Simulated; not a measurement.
`CO[SiH2]S[SiH2]OC` + `[CH3][AlH2]` → `CO[SiH2][AlH][CH3]` + `CO[SiH2]S`  (formal exchange of groups at the Si–S bond)

Isolated molecules relaxed with PBE0-D4/def2-TZVP; ΔE leaves out vibrations. CCSD(T)/CBS adds triple-zeta CCSD(T) − MP2 to the extrapolated MP2 energy (def2 sets, frozen cores). This one scheme is used for every species. Each species was taken in one conformer, which may not be the lowest.

```tsv
species	HF/def2-TZVPP energy (Eh)
`CO[SiH2]S[SiH2]OC`	-1206.94272
`[CH3][AlH2]`	-282.70489
`CO[SiH2][AlH][CH3]`	-686.79141
`CO[SiH2]S`	-802.82542
```

Q: Work out ΔE.

A: ΔE = (-686.79141) + (-802.82542) − (-1206.94272) − (-282.70489) = 0.03078 Eh = +80.8 kJ/mol. CCSD(T)/CBS gives +83.0 kJ/mol.

Largest T1 diagnostic among the species: 0.012.

From PBE to PBE0 (25 % exact exchange), in def2-TZVPP and without D4, ΔE moves by +6.3 kJ/mol. The D4 term adds +14.5 kJ/mol with B3LYP and +8.3 kJ/mol with PBE0; it sums over pairs of atoms, weighted by their polarisabilities, and B3LYP, whose exchange is more repulsive, gets the larger term.

B3LYP here is the variant with VWN-RPA as its local correlation; programs differ in this.

Wall-clock times of runs on species here: PBE0-D4/def2-TZVP relaxation (4 runs), 4.3 s to 2.8 min each. They ran on 2 to 4 threads of AMD EPYC 7R13 or Arm Neoverse V1 (where recorded), plus one NVIDIA H100 GPU for 2 of the runs. Some shared hosts and GPUs; development build.
